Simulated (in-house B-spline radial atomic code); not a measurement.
# The americium ion Am⁺: [Rn] 5f7 6d1 (an excited or competing configuration)

Level of theory: Dirac-Hartree-Fock, average of configuration, Fermi nucleus of rms radius 5.9048 fm; calculated with a B-spline radial code for spherical atoms.

Screening seen three ways: the hydrogenic charge with the same mean radius, Z_r = [3n² - l(l+1)]/(2<r>), the one with the same energy, Z_e = n√(-2ε), and Slater's rules. Values are occupation-weighted means over j. An effective charge above Z reflects the relativistic contraction of the inner shells.

```json
{"shell": "1s", "electrons": "2", "ε (eV)": "-125910", "<r> (bohr)": "0.01302", "Z_r": "115.25", "Z_e": "96.20", "Slater": "94.70"}
{"shell": "2s", "electrons": "2", "ε (eV)": "-24005", "<r> (bohr)": "0.05377", "Z_r": "111.58", "Z_e": "84.01", "Slater": "90.85"}
{"shell": "2p", "electrons": "6", "ε (eV)": "-20149", "<r> (bohr)": "0.05047", "Z_r": "99.08", "Z_e": "76.97", "Slater": "90.85"}
{"shell": "3s", "electrons": "2", "ε (eV)": "-6212.9", "<r> (bohr)": "0.1401", "Z_r": "96.37", "Z_e": "64.11", "Slater": "83.75"}
{"shell": "3p", "electrons": "6", "ε (eV)": "-5119.4", "<r> (bohr)": "0.1441", "Z_r": "86.74", "Z_e": "58.19", "Slater": "83.75"}
{"shell": "3d", "electrons": "10", "ε (eV)": "-4032.7", "<r> (bohr)": "0.133", "Z_r": "78.95", "Z_e": "51.65", "Slater": "73.85"}
{"shell": "4s", "electrons": "2", "ε (eV)": "-1662.4", "<r> (bohr)": "0.3036", "Z_r": "79.04", "Z_e": "44.22", "Slater": "67.25"}
{"shell": "4p", "electrons": "6", "ε (eV)": "-1295", "<r> (bohr)": "0.3255", "Z_r": "70.66", "Z_e": "39.02", "Slater": "67.25"}
{"shell": "4d", "electrons": "10", "ε (eV)": "-885.36", "<r> (bohr)": "0.3396", "Z_r": "61.84", "Z_e": "32.27", "Slater": "55.85"}
{"shell": "4f", "electrons": "14", "ε (eV)": "-482.08", "<r> (bohr)": "0.3337", "Z_r": "53.94", "Z_e": "23.81", "Slater": "44.45"}
{"shell": "5s", "electrons": "2", "ε (eV)": "-392.12", "<r> (bohr)": "0.6311", "Z_r": "59.42", "Z_e": "26.84", "Slater": "37.35"}
{"shell": "5p", "electrons": "6", "ε (eV)": "-272.67", "<r> (bohr)": "0.705", "Z_r": "51.77", "Z_e": "22.38", "Slater": "37.35"}
{"shell": "5d", "electrons": "10", "ε (eV)": "-132.67", "<r> (bohr)": "0.8293", "Z_r": "41.60", "Z_e": "15.61", "Slater": "23.85"}
{"shell": "6s", "electrons": "2", "ε (eV)": "-66.099", "<r> (bohr)": "1.417", "Z_r": "38.10", "Z_e": "13.22", "Slater": "11.30"}
{"shell": "6p", "electrons": "6", "ε (eV)": "-34.981", "<r> (bohr)": "1.741", "Z_r": "30.45", "Z_e": "9.62", "Slater": "11.30"}
{"shell": "5f", "electrons": "7", "ε (eV)": "-13.406", "<r> (bohr)": "1.325", "Z_r": "23.77", "Z_e": "4.96", "Slater": "14.90"}
{"shell": "6d", "electrons": "1", "ε (eV)": "-8.732", "<r> (bohr)": "3.285", "Z_r": "15.52", "Z_e": "4.81", "Slater": "2.00"}
```

The least bound orbital is 6d5/2 at -8.657 eV, and it is also the most diffuse (<r> = 3.337 bohr).

Spin-orbit splittings of the orbital energies (j = l + 1/2 above j = l - 1/2 when positive): 2p 4499 eV, 3p 1056 eV, 3d 208.7 eV, 4p 283.1 eV, 4d 51.86 eV, 4f 13.72 eV, 5p 69.12 eV, 5d 10.62 eV, 6p 11.68 eV, 5f 1.177 eV, 6d 0.188 eV.

For the 1s electron the small component carries 13.7 % of the norm, the zero-frequency Breit interaction raises the level by 572 eV, self-energy by 399.4 eV, and vacuum polarisation lowers it by 104.4 eV.

The density falls to 0.001 bohr⁻³ at 4.281 bohr; Σ<r²> = 69.873 bohr² gives, by the non-relativistic formula and without the paramagnetism of open shells, a Langevin diamagnetic susceptibility of -55.34×10⁻⁶ cm³/mol.

Run time: the calculation behind this needed 2 s of wall time on one thread (processor not recorded).
